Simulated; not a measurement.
Results at the PBE0-D4/def2-TZVP geometry: HOMO–LUMO gap (PBE/def2-TZVPP) 3.91 eV; HOMO energy (PBE0/def2-TZVPP) -7.61 eV; HOMO energy (ωB97M-V/def2-TZVPP) -9.76 eV.

Each molecule was computed in one conformer, which needn't be the lowest.

(1) Which molecule gave them?
A. `N[SiH2][CH2][GeH3]`
B. `[CH3][AlH][CH2]CCl`
C. `CS[AsH2]`
D. `C[CH]([AlH2])CCl`

Results:

(1) D. The others give `[CH3][AlH][CH2]CCl`: 4.44, -7.67, -9.86; `CS[AsH2]`: 4.16, -6.73, -8.92; `N[SiH2][CH2][GeH3]`: 5.49, -7.30, -9.64.

Wall-clock times of runs on species here: PBE0-D4/def2-TZVP relaxation (4 runs), 14 to 78 s each. They ran on 2 to 4 threads of various AMD EPYC and Arm Neoverse processors. Shared hosts; development build.
